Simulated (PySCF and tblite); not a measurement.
Results of a calculation; reference values are marked as such.
Molecule: C₆H₁₁N, numbered as in [CH3:1]/[CH:2]=[C:3]1/[CH2:4][CH2:5][NH:6][CH2:7]1; H named by carrier, a and b as here (out-of-plane angle 0°, Å):

```
C1       2.653    0.203   -0.004
C2       1.338    0.803   -0.385
C3       0.152    0.244   -0.207
C4      -1.164    0.856   -0.611
C5      -2.201    0.083    0.210
N6      -1.554   -1.168    0.467
C7      -0.125   -1.095    0.431
H1a      3.214    0.898    0.620
H1b      3.249    0.008   -0.896
H1c      2.524   -0.730    0.536
H2       1.395    1.776   -0.855
H4a     -1.194    1.929   -0.425
H4b     -1.327    0.689   -1.679
H5a     -2.432    0.634    1.142
H5b     -3.139   -0.061   -0.334
H6      -2.050   -2.013    0.661
H7a      0.327   -1.138    1.440
H7b      0.305   -1.916   -0.159
```

The mean out-of-plane torsion at N6 (0° is planar) is held and the rest relaxed at GFN2-xTB. Energies: PBE0/pcSseg-1 + D3(BJ), IEF-PCM dichloromethane. Couplings: B3LYP/6-31G* with H pcJ-1 N pcJ-1, gas phase, for ¹H, ¹⁵N. Programs: tblite and PySCF.

One held structure gave ¹J(N6,H6) = -78.9, ³J(H5a,H6) = 2.9, ³J(H6,H7a) = 5.0, ³J(H6,H7b) = -0.4, ³J(H5b,H6) = 0.2, ²J(N6,H7b) = -5.5, ²J(N6,H5b) = -4.7, ²J(N6,H7a) = 0.2 Hz.

Question: At which out-of-plane angle was it held?
A. -46°
B. 0°
C. 45°
D. -28°
E. 28°

Answer: E. It lies 1.16 kcal/mol above the lowest point.

Cost: the calculation behind this (18 atoms in its input) took 5.1 min on one thread of Intel Xeon 6975P-C, with a peak memory of 1.1 GiB. The host was shared with other jobs, which can slow a run.
